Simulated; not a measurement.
Reactions of C$_{2}$H$_{4}$F$_{2}$ (`CC(F)F`).

Program: an electronic-structure code. Geometries: PBE0-D4/def2-TZVP. ΔE: electronic, gas phase. CCSD(T)/CBS adds triple-zeta CCSD(T) − MP2 to the extrapolated MP2 energy (def2 sets, frozen cores). This one scheme is used for every species, atoms too. DFT in def2-TZVPP. No spin–orbit coupling; open shells (•) take unrestricted orbitals. Spin–orbit coupling would lower the free atoms: a little for C, Cl, F. For Ge outer-core shells are correlated without core-valence functions, so the limit isn't a true one: a few kJ/mol of doubt a bond, and 10 to 20 or more in all where bonds break to atoms. Scalar relativity is left out up to krypton. Each species was taken in one conformer, which may not be the lowest.

```csv
reaction,PBE0-D4 (kJ/mol)
`CC(F)F` + H• → `C[C](F)F`• + H₂,-8
`CC(F)F` + `[SiH3][GeH3]` → `F[CH](F)[GeH2][SiH3]` + CH₄,20
`CC(F)F` + `F[C](F)F`• → `[CH2]C(F)F`• + trifluoromethane,3
`CC(F)F` → 2 C• + 2 F• + 4 H•,3102
`CC(F)F` → `F[C]F` + CH₄,270
`CC(F)F` + F• → `C[C](F)F`• + H–F,-140
`CC(F)F` → `[CH2]C(F)F`• + H•,456
`CC(F)F` → `F[CH]F`• + `[CH3]`•,416
`CC(F)F` + Cl• → `[CH2]C(F)F`• + HCl,17
`CC(F)F` + `F[SiH2]Cl` → `C[C@H](F)[Si@H](F)Cl` + H–F,-17
```

**Question.** Give the CCSD(T)/CBS values in the same order. (Best estimate.)

**Answer.** Computed: -5, 19, -5, 3091, 253, -141, 474, 432, 24, -24 kJ/mol.

Largest T1 diagnostic: 0.017, for `F[C]F`.

Wall-clock times of runs on species here (2 to 11 atoms): PBE0-D4/def2-TZVPP single point (16 runs), 0.05 to 6 s each; PBE0-D4/def2-TZVP vibrational analysis (14 runs), 0.15 to 87 s each. They ran on 2 to 4 threads of AMD EPYC 7R13 or Arm Neoverse V2 (where recorded). Some hosts were shared, and the program was a development build.
